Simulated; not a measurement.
A nudged elastic band was laid between two geometries of Cl3FTi + H4Si (10 atoms, charge 0, multiplicity 1).

Theory: RKS PBE-D4/def2-SVP.

| Quantity | Value |
| --- | --- |
| movable images | 5 |
| climbing image | yes |
| spring | 5.0 eV/Å² |
| optimiser | quadratic models (default) |
| start path | through a guess of the saddle point |
| force threshold | 0.05 eV/Å |
| iteration limit | 60 |
| end points | relaxed |

Image 0:

```xyz
10
Properties=species:S:1:pos:R:3
Ti 0.605 -0.055 -0.184
F 0.938 0.144 1.506
Cl 2.485 0.043 -1.276
Cl -0.709 1.545 -0.879
Cl -0.329 -1.994 -0.527
Si -3.221 0.065 1.430
H -3.304 -0.520 0.049
H -4.127 -0.702 2.354
H -3.637 1.508 1.401
H -1.809 -0.034 1.939
```

Image 6:

```xyz
10
Properties=species:S:1:pos:R:3
Ti -0.273 -0.096 -0.239
F -0.191 -0.870 1.863
Cl 1.388 1.210 0.337
Cl -1.158 0.892 -1.985
Cl 0.017 -2.169 -0.876
Si -2.590 0.387 0.865
H -3.781 -0.320 0.274
H -2.491 -0.203 2.302
H -2.929 1.836 1.102
H -1.100 -0.668 2.169
```

Task: What changes between the two ends?

Result: Bonds broken: Si6–H10. Bonds formed: Ti1–Si6, F2–H10. Cl3FTi + H4Si becomes Cl3FH4SiTi.

Task: Give the energies along the band, and the barrier.

Result: The run converged. The highest image is number 4 of 0 to 6, 2.14 eV above the first end and 0.36 eV above the last; the last end lies 1.78 eV above the first. Neighbouring images differ by up to 1.2 eV, so the band resolves the path poorly. A vibrational analysis at the climbing image gives one clearly imaginary mode, 478i cm⁻¹, and a faint second one (31i cm⁻¹) that may be numerical noise or a soft torsion: probably a first-order saddle point. The orbitals stay closed-shell, which can raise the energy where a bond breaks towards radicals; this wasn't checked here.

```csv
image,path coordinate (Å),energy (eV),Si6–H10 (Å),Ti1–Si6 (Å),F2–H10 (Å)
0,0.00,0.00,1.50,4.15,2.79
1,1.12,0.02,1.50,4.17,2.55
2,2.23,0.16,1.49,3.78,2.22
3,3.35,1.37,1.50,3.17,1.68
4,4.47,2.14,1.93,2.72,1.31
5,5.73,1.87,2.17,2.65,1.00
6,7.00,1.78,2.24,2.61,0.98
```

Task: What is the geometry of the highest image?

Result: 
```xyz
10
Properties=species:S:1:pos:R:3
Ti -0.142 -0.028 -0.182
F -0.130 -0.184 1.750
Cl 2.071 0.145 -0.095
Cl -0.682 1.726 -1.397
Cl -0.609 -1.878 -1.233
Si -2.706 0.104 0.711
H -3.722 -1.016 0.785
H -2.307 -0.094 2.357
H -3.489 1.363 1.011
H -1.392 -0.138 2.106
```

The run took 4.1 min on 4 threads of Arm Neoverse V1, with other jobs on the host, peak memory 0.25 GiB.
